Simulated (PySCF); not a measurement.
C$_{4}$H$_{12}$Cl$_{2}$Ga$_{2}$, singlet, geometry from GFN2-xTB (such geometries of metal compounds can be far from the true shape); PySCF with HF/3-21G.

PySCF was given this input:
```python
from pyscf import gto, scf

mol = gto.Mole()
mol.atom = '''
    Ga    1.698373   -0.036796   -0.006705
    Ga   -1.698373    0.036796    0.006705
    Cl    0.034612    1.592949   -0.002455
    C     2.452332   -0.053099    1.876177
    H     3.045446   -0.952727    2.060738
    H     1.639100   -0.028000    2.608014
    H     3.096468    0.811515    2.056610
    C     2.437581   -0.053137   -1.895382
    H     3.053050   -0.938122   -2.076767
    H     3.056862    0.826809   -2.088527
    H     1.618213   -0.056149   -2.620733
    Cl   -0.034612   -1.592949    0.002455
    C    -2.437581    0.053137    1.895382
    H    -3.056862   -0.826809    2.088527
    H    -3.053050    0.938122    2.076767
    H    -1.618213    0.056149    2.620733
    C    -2.452332    0.053099   -1.876177
    H    -3.096468   -0.811515   -2.056610
    H    -1.639100    0.028000   -2.608014
    H    -3.045446    0.952727   -2.060738
'''
mol.basis = '3-21g'
mol.charge = 0
mol.spin = 0
mol.verbose = 4
mol.build()

mf = scf.RHF(mol)
mf.kernel()
mf.analyze()
```

Output, abridged:

```
PySCF version 2.14.0

[INPUT] verbose = 4
[INPUT] num. atoms = 20
[INPUT] num. electrons = 132
[INPUT] charge = 0
[INPUT] spin (= nelec alpha-beta = 2S) = 0
[INPUT] symmetry False subgroup None
[INPUT] Mole.unit = angstrom
[INPUT] Symbol           X                Y                Z      unit          X                Y                Z       unit  Magmom
[INPUT]  1 Ga     1.698373000000  -0.036796000000  -0.006705000000 AA    3.209459827356  -0.069534362479  -0.012670613665 Bohr   0.0
[INPUT]  2 Ga    -1.698373000000   0.036796000000   0.006705000000 AA   -3.209459827356   0.069534362479   0.012670613665 Bohr   0.0
[INPUT]  3 Cl     0.034612000000   1.592949000000  -0.002455000000 AA    0.065407200623   3.010237340400  -0.004639277636 Bohr   0.0
[INPUT]  4 C      2.452332000000  -0.053099000000   1.876177000000 AA    4.634235846507  -0.100342567488   3.545460691208 Bohr   0.0
[INPUT]  5 H      3.045446000000  -0.952727000000   2.060738000000 AA    5.755058867152  -1.800393101478   3.894230434484 Bohr   0.0
[INPUT]  6 H      1.639100000000  -0.028000000000   2.608014000000 AA    3.097450090775  -0.052912331488   4.928432189031 Bohr   0.0
[INPUT]  7 H      3.096468000000   0.811515000000   2.056610000000 AA    5.851476473480   1.533541095976   3.886429645042 Bohr   0.0
[INPUT]  8 C      2.437581000000  -0.053137000000  -1.895382000000 AA    4.606360496443  -0.100414377081  -3.581752881430 Bohr   0.0
[INPUT]  9 H      3.053050000000  -0.938122000000  -2.076767000000 AA    5.769428344603  -1.772793651429  -3.924520854535 Bohr   0.0
[INPUT] 10 H      3.056862000000   0.826809000000  -2.088527000000 AA    5.776631980590   1.562442567326  -3.946744033759 Bohr   0.0
[INPUT] 11 H      1.618213000000  -0.056149000000  -2.620733000000 AA    3.057979381211  -0.106106232168  -4.952467615610 Bohr   0.0
[INPUT] 12 Cl    -0.034612000000  -1.592949000000   0.002455000000 AA   -0.065407200623  -3.010237340400   0.004639277636 Bohr   0.0
[INPUT] 13 C     -2.437581000000   0.053137000000   1.895382000000 AA   -4.606360496443   0.100414377081   3.581752881430 Bohr   0.0
[INPUT] 14 H     -3.056862000000  -0.826809000000   2.088527000000 AA   -5.776631980590  -1.562442567326   3.946744033759 Bohr   0.0
[INPUT] 15 H     -3.053050000000   0.938122000000   2.076767000000 AA   -5.769428344603   1.772793651429   3.924520854535 Bohr   0.0
[INPUT] 16 H     -1.618213000000   0.056149000000   2.620733000000 AA   -3.057979381211   0.106106232168   4.952467615610 Bohr   0.0
[INPUT] 17 C     -2.452332000000   0.053099000000  -1.876177000000 AA   -4.634235846507   0.100342567488  -3.545460691208 Bohr   0.0
[INPUT] 18 H     -3.096468000000  -0.811515000000  -2.056610000000 AA   -5.851476473480  -1.533541095976  -3.886429645042 Bohr   0.0
[INPUT] 19 H     -1.639100000000   0.028000000000  -2.608014000000 AA   -3.097450090775   0.052912331488  -4.928432189031 Bohr   0.0
[INPUT] 20 H     -3.045446000000   0.952727000000  -2.060738000000 AA   -5.755058867152   1.800393101478  -3.894230434484 Bohr   0.0

nuclear repulsion = 1343.03104405961
number of shells = 78
number of NR pGTOs = 258
number of NR cGTOs = 130
basis = 3-21g
ecp = {}

******** <class 'pyscf.scf.hf.RHF'> ********
method = RHF
initial guess = minao
damping factor = 0
level_shift factor = 0
DIIS = <class 'pyscf.scf.diis.CDIIS'>
diis_start_cycle = 1
diis_space = 8
diis_damp = 0
SCF conv_tol = 1e-09
SCF conv_tol_grad = None
SCF max_cycles = 50
direct_scf = True
direct_scf_tol = 1e-13
Set gradient conv threshold to 3.16228e-05
Initial guess from minao.
init E= -4896.42784136526
  HOMO = -0.324278426602806  LUMO = 0.000202859099468711  gap/eV = 8.82959
cycle= 1 E= -4900.03392404221  delta_E= -3.61  |g|= 0.37  |ddm|= 3.58
  HOMO = -0.374952390690074  LUMO = 0.119189906497995  gap/eV = 13.44630
cycle= 2 E= -4900.0897659164  delta_E= -0.0558  |g|= 0.0976  |ddm|= 0.63
  HOMO = -0.3852072423824  LUMO = 0.111055168778771  gap/eV = 13.50399
cycle= 3 E= -4900.09380447076  delta_E= -0.00404  |g|= 0.0299  |ddm|= 0.199
  HOMO = -0.386206779334367  LUMO = 0.112858480507349  gap/eV = 13.58026
cycle= 4 E= -4900.09416940804  delta_E= -0.000365  |g|= 0.00415  |ddm|= 0.0587
  HOMO = -0.385584033384124  LUMO = 0.113334631921681  gap/eV = 13.57627
cycle= 5 E= -4900.09417905365  delta_E= -9.65e-06  |g|= 0.00113  |ddm|= 0.0111
  HOMO = -0.385878629505666  LUMO = 0.113260867803039  gap/eV = 13.58228
cycle= 6 E= -4900.09417956349  delta_E= -5.1e-07  |g|= 0.000247  |ddm|= 0.00197
  HOMO = -0.385912250636709  LUMO = 0.113230149763234  gap/eV = 13.58236
cycle= 7 E= -4900.09417960152  delta_E= -3.8e-08  |g|= 5.66e-05  |ddm|= 0.000608
  HOMO = -0.38591076785353  LUMO = 0.113233056328302  gap/eV = 13.58240
cycle= 8 E= -4900.09417960419  delta_E= -2.67e-09  |g|= 7.74e-06  |ddm|= 0.000189
  HOMO = -0.3859122097504  LUMO = 0.113231724518318  gap/eV = 13.58240
cycle= 9 E= -4900.09417960425  delta_E= -5.91e-11  |g|= 1.14e-06  |ddm|= 2.29e-05
  HOMO = -0.385912278632865  LUMO = 0.113231679430599  gap/eV = 13.58240
Extra cycle  E= -4900.09417960424  delta_E= 2.73e-12  |g|= 3.93e-07  |ddm|= 2.83e-06
converged SCF energy = -4900.09417960424
**** SCF Summaries ****
Total Energy =                       -4900.094179604244346
Nuclear Repulsion Energy =            1343.031044059605620
One-electron Energy =                -9505.684599638121654
Two-electron Energy =                 3262.559375974271006
Two-electron Coulomb Energy =         3489.702632677715428
DFT Exchange-Correlation Energy =     -227.143256703444422
HOMO-LUMO gap [eV] =                    13.582398922415605
**** MO energy ****
MO #1   energy= -376.483155968718  occ= 2
MO #2   energy= -376.482841741151  occ= 2
MO #3   energy= -104.111749180959  occ= 2
MO #4   energy= -104.111352177901  occ= 2
MO #5   energy= -48.0085538045165  occ= 2
MO #6   energy= -48.0083260098736  occ= 2
MO #7   energy= -42.2684264471637  occ= 2
MO #8   energy= -42.2684094354505  occ= 2
MO #9   energy= -42.2681968292088  occ= 2
MO #10  energy= -42.2680029932464  occ= 2
MO #11  energy= -42.2662981436823  occ= 2
MO #12  energy= -42.2662905802333  occ= 2
MO #13  energy= -11.1528496703205  occ= 2
MO #14  energy= -11.1528348506945  occ= 2
MO #15  energy= -11.1527628227     occ= 2
MO #16  energy= -11.1527332779527  occ= 2
MO #17  energy= -10.5043728873466  occ= 2
MO #18  energy= -10.5030689218262  occ= 2
MO #19  energy= -7.96585282024785  occ= 2
MO #20  energy= -7.96561220377923  occ= 2
MO #21  energy= -7.96531995379685  occ= 2
MO #22  energy= -7.9650101048238   occ= 2
MO #23  energy= -7.96333665714583  occ= 2
MO #24  energy= -7.9628064109482   occ= 2
MO #25  energy= -6.38454378941941  occ= 2
MO #26  energy= -6.38449868462726  occ= 2
MO #27  energy= -4.46058614096351  occ= 2
MO #28  energy= -4.46054419919238  occ= 2
MO #29  energy= -4.46021250120522  occ= 2
MO #30  energy= -4.46013905952955  occ= 2
MO #31  energy= -4.45374969951147  occ= 2
MO #32  energy= -4.45372746083184  occ= 2
MO #33  energy= -1.16119759620204  occ= 2
MO #34  energy= -1.15192700276971  occ= 2
MO #35  energy= -1.14397593270691  occ= 2
MO #36  energy= -1.14341237443614  occ= 2
MO #37  energy= -1.14249826560197  occ= 2
MO #38  energy= -1.13745897113986  occ= 2
MO #39  energy= -1.13679829618931  occ= 2
MO #40  energy= -1.13612491722157  occ= 2
MO #41  energy= -1.13595519815987  occ= 2
MO #42  energy= -1.13549416586426  occ= 2
MO #43  energy= -1.11386756859195  occ= 2
MO #44  energy= -1.07747638614202  occ= 2
MO #45  energy= -0.928024618487915 occ= 2
MO #46  energy= -0.924581520650077 occ= 2
MO #47  energy= -0.921087583612771 occ= 2
MO #48  energy= -0.92012421261131  occ= 2
MO #49  energy= -0.613915249937758 occ= 2
MO #50  energy= -0.597564194476329 occ= 2
MO #51  energy= -0.561110990042342 occ= 2
MO #52  energy= -0.555255491203784 occ= 2
MO #53  energy= -0.550101324932196 occ= 2
MO #54  energy= -0.548408393955661 occ= 2
MO #55  energy= -0.546745144085123 occ= 2
MO #56  energy= -0.544639657416185 occ= 2
MO #57  energy= -0.542885016220477 occ= 2
MO #58  energy= -0.542501389633719 occ= 2
MO #59  energy= -0.509138676007836 occ= 2
MO #60  energy= -0.501380876446861 occ= 2
MO #61  energy= -0.476633859270755 occ= 2
MO #62  energy= -0.467198093245537 occ= 2
MO #63  energy= -0.464132305334478 occ= 2
MO #64  energy= -0.425247126452009 occ= 2
MO #65  energy= -0.403983409172029 occ= 2
MO #66  energy= -0.385912278632865 occ= 2
MO #67  energy= 0.113231679430599  occ= 0
MO #68  energy= 0.134814825586259  occ= 0
MO #69  energy= 0.13749252835129   occ= 0
MO #70  energy= 0.171584755577822  occ= 0
MO #71  energy= 0.177727038407863  occ= 0
MO #72  energy= 0.200883927155573  occ= 0
MO #73  energy= 0.207728439582279  occ= 0
MO #74  energy= 0.229082090440163  occ= 0
 ** Mulliken pop on meta-lowdin orthogonal AOs  **
 ** Mulliken pop  **
 ** Mulliken atomic charges  **
charge of    0Ga =      0.74941
charge of    1Ga =      0.74941
charge of    2Cl =     -0.30861
charge of    3C =     -0.52702
charge of    4H =      0.10227
charge of    5H =      0.10213
charge of    6H =      0.10221
charge of    7C =     -0.52705
charge of    8H =      0.10220
charge of    9H =      0.10231
charge of   10H =      0.10214
charge of   11Cl =     -0.30861
charge of   12C =     -0.52705
charge of   13H =      0.10231
charge of   14H =      0.10220
charge of   15H =      0.10214
charge of   16C =     -0.52702
charge of   17H =      0.10221
charge of   18H =      0.10213
charge of   19H =      0.10227
Dipole moment(X, Y, Z, Debye): -0.00000, -0.00000, -0.00000
```
